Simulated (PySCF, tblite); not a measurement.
Problem. Write Cartesian coordinates for InChI=1S/C7H8FNO/c8-7-3-1-2-5(4-9)6(7)10-7/h5-6H,1-3H2/t5-,6-,7+/m0/s1 as optimised with GFN2-xTB.

Solution. 
```xyz
18
C7H8FNO angstrom
N      2.4159    1.6249   -1.4407
C      1.8423    1.1972   -0.5502
C      1.1150    0.6322    0.5655
C      0.9667   -0.8879    0.3815
C      0.0081   -1.1887   -0.7682
C     -1.4208   -0.7909   -0.3927
C     -1.4475    0.5882    0.2201
F     -2.4854    1.3552   -0.2273
O     -1.1773    0.7485    1.5601
C     -0.2469    1.3028    0.6546
H      1.6797    0.8458    1.4819
H      0.5806   -1.3163    1.3086
H      1.9479   -1.3211    0.1815
H      0.3271   -0.6363   -1.6554
H      0.0332   -2.2521   -1.0066
H     -1.8315   -1.4971    0.3328
H     -2.0656   -0.7868   -1.2720
H     -0.2500    2.3887    0.6150
```

Orientation and origin are arbitrary. Atoms count from 1 in this order. The 7 C–C bonds span 1.447 Å (C2–C3, drawn single) to 1.538 Å (C3–C4, drawn single), a spread of 0.091 Å. The 6-membered ring C3–C4–C5–C6–C7–C10 has internal angles of 110.2° to 123.5°; it is puckered, 0.22 Å rms from its mean plane, widest ring torsion 69°. The C–O distances run from 1.376 Å (C7–O9, drawn single) to 1.412 Å (O9–C10, drawn single), a spread of 0.036 Å. The 3-membered ring C7–O9–C10 has internal angles of 57.2° to 63.3°.

Bonds between heavy atoms (Å): N1≡C2 1.142, C2–C3 1.447, C3–C4 1.538, C4–C5 1.527, C5–C6 1.530, C6–C7 1.509, C7–F8 1.366, C7–O9 1.376, O9–C10 1.412, C3–C10 1.521, C7–C10 1.463.

The geometry is computed with GFN2-xTB (gas phase).

Point group: C1 (no symmetry element, even within 0.4 Å). Its GFN2-xTB frequencies are all real (lowest 74 cm⁻¹). The numbers are those of one conformer (C2–C3–C4–C5 -70°, C3–C4–C5–C6 -69°, C4–C5–C6–C7 47°, C5–C6–C7–F8 138°).

Timing: one of the runs behind this, the PBE0/pcSseg-1 NMR shielding run (18 atoms in its input), took 34 s of wall time on one thread (processor not recorded).
